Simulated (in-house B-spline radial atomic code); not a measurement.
Ionisation energies along the 17-electron series, configuration 1s2 2s2 2p6 3s2 3p1/2(2) 3p3/2(3), as differences of self-consistent energies. Dirac energy differences include first-order Breit, QED and recoil terms. NIST's values go from ground level to ground level; the uncertainty of those that are theory runs from under 0.1 % in few-electron ions to several per cent in heavy many-electron ones. Computed with a B-spline radial code for spherical atoms: Dirac-Hartree-Fock, jj configuration that fills j = l - 1/2 first, finite nuclei.

A number in brackets counts the electrons of a j subshell.

| ion | configuration after | ionisation energy (eV) | IE/(q+1)² (eV) | -ε less Coulomb ΔSCF (eV) | Breit and QED recoil part (eV) | tabulated value (eV) | computed minus tabulated (eV) |
| --- | --- | --- | --- | --- | --- | --- | --- |
| At68+ | [Ne] 3s2 3p1/2(2) 3p3/2(2) | 8178.9 | 1.7179 | 0.94625 | -10.421 | 8180 | -1 |
| Rn69+ | [Ne] 3s2 3p1/2(2) 3p3/2(2) | 8411.0 | 1.7165 | 0.9479 | -10.861 | 8410 | 1 |
| Fr70+ | [Ne] 3s2 3p1/2(2) 3p3/2(2) | ? | ? | ? | ? | ? | ? |
| Ra71+ | [Ne] 3s2 3p1/2(2) 3p3/2(2) | 8885.7 | 1.7141 | 0.95122 | -11.777 | 8880 | 6 |
| Ac72+ | [Ne] 3s2 3p1/2(2) 3p3/2(2) | 9128.3 | 1.7129 | 0.95289 | -12.255 | 9120 | 8 |
| Th73+ | [Ne] 3s2 3p1/2(2) 3p3/2(2) | ? | ? | ? | ? | ? | ? |
| Pa74+ | [Ne] 3s2 3p1/2(2) 3p3/2(2) | 9623.9 | 1.7109 | 0.95626 | -13.25 | 9620 | 4 |
| U75+ | [Ne] 3s2 3p1/2(2) 3p3/2(2) | 9877.0 | 1.71 | 0.95796 | -13.768 | 9870 | 7 |
| Np76+ | [Ne] 3s2 3p1/2(2) 3p3/2(2) | 10133.7 | 1.7092 | 0.95965 | -14.299 | 10130 | 4 |
| Pu77+ | [Ne] 3s2 3p1/2(2) 3p3/2(2) | 10393.9 | 1.7084 | 0.96136 | -14.845 | 10390 | 4 |
| Am78+ | [Ne] 3s2 3p1/2(2) 3p3/2(2) | 10657.6 | 1.7077 | 0.96306 | -15.405 | 10650 | 8 |
| Cm79+ | [Ne] 3s2 3p1/2(2) 3p3/2(2) | 10925.0 | 1.707 | 0.96476 | -15.979 | 10920 | 5 |
| Bk80+ | [Ne] 3s2 3p1/2(2) 3p3/2(2) | 11195.9 | 1.7064 | 0.96647 | -16.568 | 11190 | 6 |
| Cf81+ | [Ne] 3s2 3p1/2(2) 3p3/2(2) | 11470.5 | 1.7059 | 0.96817 | -17.173 | 11470 | 0 |
| Es82+ | [Ne] 3s2 3p1/2(2) 3p3/2(2) | ? | ? | ? | ? | ? | ? |
| Fm83+ | [Ne] 3s2 3p1/2(2) 3p3/2(2) | 12030.5 | 1.705 | 0.97157 | -18.427 | 12020 | 11 |
| Md84+ | [Ne] 3s2 3p1/2(2) 3p3/2(2) | 12316.0 | 1.7046 | 0.97326 | -19.078 | 12310 | 6 |

(1) Fill in the row of Fr70+.

(2) Fill in the row of Th73+.

(3) Fill in the row of Es82+.

## Answers

(1) ionisation energy (eV): 8646.6; IE/(q+1)² (eV): 1.7153; -ε less Coulomb ΔSCF (eV): 0.94956; Breit and QED recoil part (eV): -11.313; tabulated value (eV): 8640; computed minus tabulated (eV): 7.

(2) ionisation energy (eV): 9374.3; IE/(q+1)² (eV): 1.7119; -ε less Coulomb ΔSCF (eV): 0.95458; Breit and QED recoil part (eV): -12.746; tabulated value (eV): 9370; computed minus tabulated (eV): 4.

(3) ionisation energy (eV): 11748.7; IE/(q+1)² (eV): 1.7054; -ε less Coulomb ΔSCF (eV): 0.96987; Breit and QED recoil part (eV): -17.792; tabulated value (eV): 11740; computed minus tabulated (eV): 9.

Time and hardware: 34 timed runs behind this took 0.14 to 0.49 s of wall time each (median 0.21 s), on one thread (processor not recorded).
